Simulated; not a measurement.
Mulliken charges of CH₆O₂Sn (`[CH3][SnH]([OH])[OH]`) from PBE/def2-TZVPP (PBE0-D4/def2-TZVP geometry).

| atom | x (Å) | y (Å) | z (Å) | charge (e) |
| --- | --- | --- | --- | --- |
| C1 | -0.516 | 0.635 | 1.365 | -0.582 |
| Sn2 | 0.604 | -0.159 | -0.251 | 0.993 |
| O3 | 0.112 | -2.025 | -0.636 | -0.516 |
| O4 | 0.014 | 0.914 | -1.790 | -0.519 |
| H5 | -0.104 | 1.598 | 1.665 | 0.131 |
| H6 | -0.489 | -0.051 | 2.211 | 0.135 |
| H7 | -1.547 | 0.774 | 1.039 | 0.135 |
| H8 | 2.305 | -0.222 | -0.158 | -0.133 |
| H9 | -0.821 | -2.137 | -0.830 | 0.176 |
| H10 | 0.443 | 0.674 | -2.614 | 0.180 |

Problem. By hand: the dipole of these point charges (1 e Å = 4.8032 D).

Solution. Σ q r = (0.175, 0.125, 0.275) e Å, of length 0.349 e Å = 1.68 D.

Problem. How does the dipole of the full density compare? (Best estimate.)

Solution. The program gave: (-0.044, 0.117, 0.191) e Å, 1.10 D; the point charges give 1.53 times that, at 42° from its direction.

Point charges leave out the atoms' own dipoles, such as those of lone pairs, and Mulliken's split depends on the basis, so the two needn't agree.

Wall-clock times of runs on this molecule (10 atoms): PBE0-D4/def2-TZVPP single point, 6 s on 2 threads; PBE0-D4/def2-TZVP relaxation, 1.7 min on one NVIDIA H100 GPU, with 2 threads. The processor was AMD EPYC 7R13. The hosts and some GPUs were shared, so the times are rough. The program was a development build.
